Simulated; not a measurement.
Correlation energies from several functionals, in hartree. Species: Lr3+ [Rn] 5f14; Cd [Kr] 4d10 5s2; At83+ [He]. Calculated with a radial shooting solver on a logarithmic mesh with Libxc functionals: non-relativistic Kohn-Sham, exchange-only B88, spin-polarised, spherical densities, point nucleus. Every spin shell is full or empty, so the densities are truly spherical. Functionals are evaluated on that one density, not self-consistently.

functional	Lr3+	Cd	At83+
PW92	-10.978	-4.5488	-0.32927
PZ	-10.992	-4.5470	-0.33122
Wigner	-5.4639	-2.5592	-0.11241
Chachiyo	-10.870	-4.4877	-0.32882
PBE	-6.6179	-2.5317	-0.048150
PBEsol	-7.3601	-2.8682	-0.063123
LYP	-5.6293	-2.4236	-0.050637
PW91	-7.0783	-2.7348	-0.081147
AM05	-10.406	-4.2329	-0.28673
TPSS	-6.6143	-2.5345	-0.049202
revTPSS	-6.6582	-2.5672	-0.050924
SCAN	-6.6765	-2.5382	-0.046016
B95	-8.2972	-3.0753	-0.11890
Tao-Mo	-6.5017	-2.4447	-0.033571

Time and hardware: 3 timed runs behind this needed 0.04 to 0.25 s of wall time each, on one thread (processor not recorded).
